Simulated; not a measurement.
Results of a calculation; reference values are marked as such.
Fm48+, 52 electrons, occupied as [Kr] 4d10 4f6. Level of theory: non-relativistic Kohn-Sham, TPSS, spin-polarised, spherical densities, point nucleus; open shells are filled with parallel spins first (spin-orbit coupling, left out, can overturn this in heavy ions); meta-GGA in the generalised Kohn-Sham scheme; relativity is left out, which matters for an element this heavy (a radial shooting solver on a logarithmic mesh with Libxc functionals).

Unscreened Slater integrals over Kohn-Sham orbitals (cm^-1). They are taken over the spin-up orbitals.

| integral | value |
|---|---|
| F0(4f,4f) | 736200 |
| F2(4f,4f) | 396020 |
| F4(4f,4f) | 260040 |
| F6(4f,4f) | 190800 |
| F0(4f,4d) | 690670 |
| F2(4f,4d) | 342970 |
| F4(4f,4d) | 221930 |
| G1(4f,4d) | 338790 |
| G3(4f,4d) | 237490 |
| G5(4f,4d) | 175640 |
| F0(4f,4p) | 674690 |
| F2(4f,4p) | 333520 |
| G2(4f,4p) | 243910 |
| G4(4f,4p) | 183310 |
| F0(4f,4s) | 669640 |
| G3(4f,4s) | 202050 |
| F0(4d,4d) | 664660 |
| F2(4d,4d) | 340200 |
| F4(4d,4d) | 231800 |
| F0(4d,4p) | 650650 |
| F2(4d,4p) | 333580 |
| G1(4d,4p) | 403430 |
| G3(4d,4p) | 261380 |
| F0(4d,4s) | 645880 |
| G2(4d,4s) | 306300 |
| F0(4p,4p) | 639810 |
| F2(4p,4p) | 334890 |
| F0(4p,4s) | 635430 |
| G1(4p,4s) | 427840 |
| F0(4s,4s) | 631580 |

Derived for the open shells (J is the average intra-shell exchange parameter used in DFT+U). 4f: F4/F2 = 0.657, F6/F2 = 0.482, J = (286 F2 + 195 F4 + 250 F6)/6435 = 32890 cm^-1.

Run time: the run behind this took 0.16 s of wall time on one thread (processor not recorded).
